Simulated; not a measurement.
A set of 12 reactions (redistribution), with CCSD(T)/CBS values in kJ/mol:

| reaction | ΔE |
| --- | --- |
| `B[SiH]([SiH3])[SiH3]` + `[F][Al]1[SiH2][S]1` → `[BH2][Al]1[SiH2][S]1` + `F[SiH]([SiH3])[SiH3]` | 66.9 |
| `N[SiH2]B(N)O` + `NC=[Se]` → `NB(N)O` + `N[SiH2]C=[Se]` | -85.8 |
| `C=[CH][Zn][CH]=C` + `CC(C)=[Se]` → `C=[CH][Zn][CH3]` + `C=CC(C)=[Se]` | -27.4 |
| `B[SiH]([SiH3])[SiH3]` + `[OH][AlH][SiH3]` → `[BH2][AlH][SiH3]` + `O[SiH]([SiH3])[SiH3]` | 94.5 |
| `C[O][Al]([F])[SiH3]` + `C[O][In]([SH])[O][SiH3]` → `C[O][Al]([CH3])[F]` + `[SiH3][O][In]([SH])[O][SiH3]` | -208.6 |
| `[SiH3][B](Cl)[GaH2]` + `[CH3][Sb]([CH3])[OH]` → `[CH3][Sb]([OH])[GaH2]` + `CB([SiH3])Cl` | -73.2 |
| `[CH3][Mo]([CH3])(=[O])=[S]` + `OBS[SiH3]` → `[CH3][Mo](=[O])([OH])=[S]` + `CBS[SiH3]` | -3.6 |
| `BB(N)S[SiH3]` + `O[SiH2]O` → `BB(N)O` + `O[SiH2]S[SiH3]` | -7.1 |
| `CN[BH][SnH3]` + `[SiH3]C1=CO1` → `[SnH3][C]1=CO1` + `CNB[SiH3]` | 32.4 |
| `C[O][Al]([F])[SiH3]` + `CC[SiH](Cl)Cl` → `[SiH3]C[SiH](Cl)Cl` + `C[O][Al]([CH3])[F]` | -54.5 |
| `N[SiH2]B(N)O` + `[S]=[W](=[S])([Cl])[Cl]` → `NB(O)[SiH2]Cl` + `[NH2][W](=[S])(=[S])[Cl]` | -21.2 |
| `C[Si](C)(C)P` + `C[O][Sn]([CH3])([F])[SH]` → `C[O][Sn]([CH3])([F])[Si](C)(C)C` + `PS` | 55.5 |

Computed with an electronic-structure code on PBE0-D4/def2-TZVP structures; ΔE is electronic, products minus reactants. CCSD(T)/CBS adds triple-zeta CCSD(T) − MP2 to the extrapolated MP2 energy (def2 sets, frozen cores). This one scheme is used for every species. DFT in def2-TZVPP. B3LYP here is the variant with VWN-RPA as its local correlation; programs differ in this. Elements past krypton have def2 core potentials. For Ga, In, Mo, Sb, Se, Sn, W outer-core shells are correlated without core-valence functions, which leaves a few kJ/mol of doubt a bond. Scalar relativity is left out up to krypton. One conformer a species, not always the lowest. Close contacts that the SMILES don't draw, and that count in the energies: S···B 2.23 Å in `BB(N)S[SiH3]`.

Problem. Give the mean, mean absolute and largest difference (level minus CCSD(T)/CBS, kJ/mol) for: B3LYP-D4, ωB97X-V, r2SCAN, PBE0, B3LYP, MP2/def2-TZVPP, SCS-MP2/def2-TZVPP, CCSD/def2-TZVPP, HF/def2-QZVPP, MP2/def2-QZVPP, SCS-MP2/def2-QZVPP, HF/CBS(def2), MP2/CBS(def2), CCSD/CBS(def2). (Best estimate.)

Solution. The calculation gave: 
| level | mean | mean absolute | largest |
| --- | --- | --- | --- |
| B3LYP-D4 | -0.3 | 5.6 | 20.9 |
| ωB97X-V | 0.2 | 6.5 | 20.8 |
| r2SCAN | 2.3 | 6.0 | 26.8 |
| PBE0 | 3.2 | 7.9 | 30.2 |
| B3LYP | -0.4 | 6.8 | 22.9 |
| MP2/def2-TZVPP | 2.3 | 7.2 | 16.4 |
| SCS-MP2/def2-TZVPP | 0.5 | 3.6 | 12.2 |
| CCSD/def2-TZVPP | -0.4 | 2.5 | -7.0 |
| HF/def2-QZVPP | -7.4 | 11.9 | -39.7 |
| MP2/def2-QZVPP | 1.7 | 7.6 | 16.3 |
| SCS-MP2/def2-QZVPP | -0.1 | 4.1 | 11.9 |
| HF/CBS(def2) | -7.4 | 11.9 | -39.7 |
| MP2/CBS(def2) | 1.4 | 7.8 | -16.2 |
| CCSD/CBS(def2) | -1.3 | 2.5 | -7.3 |

The largest T1 diagnostic in the set is 0.026, for `[CH3][Mo]([CH3])(=[O])=[S]` (customary mark 0.02).

CCSD(T)/CBS is a level of theory with its own doubt, and the functionals carry their triple-zeta basis error, so these figures describe this set and don't rank the functionals.

Wall times of runs on species here (5 to 24 atoms): PBE0-D4/def2-TZVPP single point (44 runs), 0.9 to 13 s each on 2 to 6 threads, plus one NVIDIA H100 GPU for 4 of the runs; B3LYP-D4/def2-TZVPP single point (44 runs), 1.3 to 28 s each on 2 to 6 threads, plus one NVIDIA H100 GPU for 4 of the runs; MP2/def2-QZVPP single point (41 runs), 4.9 to 53 s each on 2 to 6 threads, plus one NVIDIA H100 GPU for 5 of the runs; PBE0-D4/def2-TZVP relaxation (44 runs), 6 s to 4.2 min each on 2 to 6 threads, plus one NVIDIA H100 GPU for 4 of the runs; CCSD(T)/def2-TZVPP single point (42 runs), 4.2 s to 16 min each on 2 to 6 threads, plus one NVIDIA H100 GPU for 5 of the runs; PBE0-D4/def2-TZVP vibrational analysis (36 runs), 20 s to 7.9 min each on 2 to 4 threads, plus one NVIDIA H100 GPU for one of the runs. They ran on various AMD EPYC, Arm Neoverse and Intel Xeon processors (where recorded). Some hosts and some GPUs were shared, so the times are rough. The program was a development build.
